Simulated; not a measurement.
Rg, 111 electrons, occupied as [Hg] 5f14 6p5 6d10 7s2 (a chosen configuration; the ground configuration is not known). All-electron calculation, Dirac Kohn-Sham, LDA (Slater exchange, VWN5 correlation), spin-unpolarised, spherical densities, point nucleus; open shells fill j = l - 1/2 first. Program: a radial shooting solver on a logarithmic mesh with Libxc functionals.

Normalised radial functions P(r) = r R(r) (large component), r in bohr:

r            5f5/2    7s1/2    7p1/2
0.0007464   0.0000   0.0449   0.0095
0.001236    0.0000   0.0555   0.0135
0.002045    0.0000   0.0645   0.0195
0.003386    0.0000   0.0667   0.0286
0.005604    0.0001   0.0526   0.0417
0.009277    0.0005   0.0117   0.0579
0.01536     0.0029  -0.0534   0.0680
0.02542     0.0146  -0.0948   0.0476
0.04208     0.0656  -0.0217  -0.0268
0.06965     0.2350   0.1226  -0.0919
0.1144      0.5717   0.0181   0.0116
0.1893      0.7242  -0.1746   0.1194
0.3134     -0.0818   0.1789  -0.1249
0.5188     -1.2071  -0.0007  -0.0257
0.8588     -1.0442  -0.3371   0.2669
1.422      -0.3189   0.4150  -0.1884
2.353      -0.0337   0.7161  -0.5952
3.895      -0.0009   0.3219  -0.4667
6.448      0.0000   0.0467  -0.1651
10.67      0.0000   0.0014  -0.0227
17.67      0.0000   0.0000  -0.0008

5f5/2: eigenvalue -69.171 eV, 1 radial node at r = 0.303 bohr, <r> = 0.722 bohr, 90 % of the charge inside 1.09 bohr. 7s1/2: eigenvalue -9.530 eV, 6 radial nodes at r = 0.0103, 0.0453, 0.118, 0.255, 0.519, 1.12 bohr, <r> = 2.49 bohr, 90 % of the charge inside 3.66 bohr. 7p1/2 (empty): eigenvalue -2.922 eV, 5 radial nodes at r = 0.0363, 0.111, 0.253, 0.534, 1.22 bohr, <r> = 3.32 bohr, 90 % of the charge inside 5.10 bohr.

Time and hardware: the calculation behind this took 0.25 s of wall time on one thread (processor not recorded).
